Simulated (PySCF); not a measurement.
Excitations are Tamm–Dancoff values on a coarser integration grid. The basis has no diffuse functions, so Rydberg states are missing or too high.

**CH3NO, SMILES `NC=O` (charge 0, multiplicity 1)**

The numbers are results of TPSSh-D3(BJ)/def2-TZVP run with PySCF 2.14.0, not measurements.

```json
{
  "HOMO": "-6.68 eV",
  "dipole_moment": "3.95 D",
  "LUMO": "0.04 eV",
  "HOMO–LUMO gap": "6.72 eV",
  "S1 excitation (TDA)": "5.79 eV",
  "S1 oscillator strength": "0.001",
  "brightest of the four lowest singlets (TDA)": "7.86 eV",
  "T1 excitation (TDA)": "5.20 eV",
  "S1–T1 gap (TDA)": "0.59 eV",
  "total_energy": "-169.9720 Ha",
  "cost": "around 120 core-seconds (rough)"
}
```

Bond lengths (Å): N1–C2 1.358, N1–H4 1.008, N1–H5 1.006, C2–O3 1.213, C2–H6 1.106. Angles (°): C2–N1–H4 119.5, C2–N1–H5 121.3, H4–N1–H5 119.1, N1–C2–O3 124.8, N1–C2–H6 112.3, O3–C2–H6 122.9.
